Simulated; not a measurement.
A set of 12 reactions (hydrolysis), with CCSD(T)/CBS values in kJ/mol:

| reaction | ΔE |
| --- | --- |
| `C[N](C)[Y]([OH])[O][SiH3]` + H₂O → `C[N](C)[Y]([OH])[OH]` + `O[SiH3]` | 33.0 |
| `C=C[SiH](F)N[SiH2]F` + H₂O → `O[SiH](F)N[SiH2]F` + `C=C` | -102.9 |
| `[CH3][SnH]([F])[Br]` + H₂O → `[CH3][SnH]([OH])[F]` + HBr | 84.8 |
| `CO[SiH](C)S` + H₂O → `CO[SiH](O)S` + CH₄ | -103.8 |
| `C[O][In]([OH])[Br]` + H₂O → `[OH][In]([OH])[Br]` + CH₃OH | -1.4 |
| `B/C([SiH3])=C\Cl` + H₂O → `O/C([SiH3])=C\Cl` + BH₃ | 91.7 |
| `S[Si]S` + H₂O → `O[Si]S` + H₂S | -18.7 |
| `[CH3][Nb]([F])(=[S])[Cl]` + H₂O → `[OH][Nb]([F])(=[S])[Cl]` + CH₄ | -144.9 |
| `B/C=C(\F)[SiH3]` + H₂O → `B/C=C(/O)F` + SiH₄ | 15.6 |
| `[NH2][Nb]([NH2])(=[O])[F]` + H₂O → `[NH2][Nb](=[O])([OH])[F]` + NH₃ | -45.1 |
| `F[Si]1(Cl)C[SiH2]1` + H₂O → `O[Si]1(F)C[SiH2]1` + HCl | 2.0 |
| `CC[SiH2][AlH2]` + H₂O → `O[SiH2][AlH2]` + `CC` | -83.9 |

Computed with an electronic-structure code on PBE0-D4/def2-TZVP structures; ΔE is electronic, products minus reactants. CCSD(T)/CBS adds triple-zeta CCSD(T) − MP2 to the extrapolated MP2 energy (def2 sets, frozen cores). Small cases extrapolate CCSD(T) itself. Double bonds are as drawn, so ΔE can hold a change between cis and trans. DFT in def2-TZVPP. B3LYP here is the variant with VWN-RPA as its local correlation; programs differ in this. def2 core potentials past Kr. For Br, In, Nb, Sn, Y outer-core shells are correlated without core-valence functions, which leaves a few kJ/mol of doubt a bond. Scalar relativity is left out up to krypton. Each species was taken in one conformer, which may not be the lowest.

Q: Give the mean, mean absolute and largest difference (level minus CCSD(T)/CBS, kJ/mol) for: PBE-D4, r2SCAN-D4, B2PLYP, PBE, r2SCAN, PBE0, B3LYP, HF/def2-TZVPP, MP2/def2-TZVPP, CCSD/def2-TZVPP, CCSD(T)/def2-TZVPP, HF/def2-QZVPP, MP2/def2-QZVPP, SCS-MP2/def2-QZVPP. (Best estimate.)

A: The calculation gave: 
| level | mean | mean absolute | largest |
| --- | --- | --- | --- |
| PBE-D4 | -1.5 | 7.4 | -20.6 |
| r2SCAN-D4 | -6.5 | 6.7 | -24.6 |
| B2PLYP | -8.7 | 8.7 | -15.2 |
| PBE | -4.6 | 7.3 | -24.1 |
| r2SCAN | -7.4 | 7.5 | -25.6 |
| PBE0 | -4.0 | 5.6 | -23.4 |
| B3LYP | -11.1 | 11.1 | -20.6 |
| HF/def2-TZVPP | -14.8 | 15.6 | -28.7 |
| MP2/def2-TZVPP | -2.0 | 2.6 | -6.8 |
| CCSD/def2-TZVPP | -5.2 | 5.2 | -9.3 |
| CCSD(T)/def2-TZVPP | -3.8 | 3.8 | -8.7 |
| HF/def2-QZVPP | -14.7 | 15.4 | -29.4 |
| MP2/def2-QZVPP | 0.3 | 1.6 | 5.6 |
| SCS-MP2/def2-QZVPP | -3.4 | 3.4 | -7.6 |

The largest T1 diagnostic in the set is 0.023, for `[OH][Nb]([F])(=[S])[Cl]` (customary mark 0.02).

CCSD(T)/CBS is a level of theory with its own doubt, and the functionals carry their triple-zeta basis error, so these figures describe this set and don't rank the functionals.

Wall times of runs on species here (2 to 17 atoms): PBE0-D4/def2-TZVPP single point (36 runs), 0.2 to 11 s each on 2 to 4 threads, plus one NVIDIA H100 GPU for 5 of the runs; r2SCAN-D4/def2-TZVPP single point (36 runs), 0.45 to 20 s each on 2 to 4 threads, plus one NVIDIA H100 GPU for 5 of the runs; MP2/def2-QZVPP single point (22 runs), 3.3 to 68 s each on 2 to 4 threads, plus one NVIDIA H100 GPU for 6 of the runs; PBE0-D4/def2-TZVP vibrational analysis (24 runs), 0.8 s to 5.3 min each on 2 to 4 threads, plus one NVIDIA H100 GPU for one of the runs. They ran on various AMD EPYC, Arm Neoverse and Intel Xeon processors (where recorded). Some hosts and some GPUs were shared, so the times are rough. The program was a development build.
